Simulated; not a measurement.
The tantalum ion Ta3+, 70 electrons, occupied as [Xe] 4f14 5d2 (the NIST ground configuration).

Method: scalar-relativistic Kohn-Sham, PBE, spin-unpolarised, spherical densities, finite nucleus; Fermi nuclear charge, rms radius 5.3507 fm; computed with a radial shooting solver on a logarithmic mesh with Libxc functionals.

Energy parts (Ry):
total: -31201.1116
kinetic: 34269.9660
electron-nucleus: -76903.5270
Hartree: 12061.0710
exchange-correlation: -628.6216

Orbitals (lengths in bohr, moments of r in powers of bohr; r(max) is where P^2 peaks; r(90%) holds 90 % of the orbital's charge):
\begin{tabular}{lrrrrrr}
orbital & occ. & eigenvalue (Ry) & r(max) & <r> & <r^4> & r(90%) \\ \hline
1s & 2 & -4951.972 & 0.01168 & 0.01867 & 6.207e-07 & 0.0340 \\
2s & 2 & -852.5716 & 0.06686 & 0.07896 & 0.00009386 & 0.122 \\
2p & 6 & -747.5664 & 0.05476 & 0.07057 & 0.00007326 & 0.115 \\
3s & 2 & -196.9077 & 0.1887 & 0.2048 & 0.003464 & 0.300 \\
3p & 6 & -165.6612 & 0.1865 & 0.2049 & 0.003713 & 0.306 \\
3d & 10 & -129.1560 & 0.1520 & 0.1856 & 0.002875 & 0.288 \\
4s & 2 & -41.79375 & 0.4289 & 0.4588 & 0.08202 & 0.659 \\
4p & 6 & -31.54113 & 0.4496 & 0.4877 & 0.1093 & 0.709 \\
4d & 10 & -18.40400 & 0.4615 & 0.5231 & 0.1632 & 0.785 \\
5s & 2 & -7.42352 & 0.9879 & 1.096 & 2.680 & 1.58 \\
5p & 6 & -4.93517 & 1.122 & 1.278 & 5.200 & 1.86 \\
4f & 14 & -3.88575 & 0.4413 & 0.6372 & 0.6519 & 1.07 \\
5d & 2 & -2.14095 & 1.499 & 1.842 & 26.05 & 2.81 \\
\end{tabular}

The highest occupied level is 5d at -29.129 eV. The density falls to 0.001 e/bohr^3 at r = 3.39 bohr. For comparison, the ionisation energy in NIST's Atomic Spectra Database is 35 eV (theoretical). In exact Kohn-Sham theory the highest level is minus the ionisation energy, but local and semilocal functionals leave it too shallow, through self-interaction and a potential that decays too fast; potentials with the right tail come closer.

Beside tabulated values, note that spin-unpolarised runs miss the spin-polarisation part of the exchange energy of open shells.

Timing: the run behind this took 0.14 s (wall time) on one thread (processor not recorded).
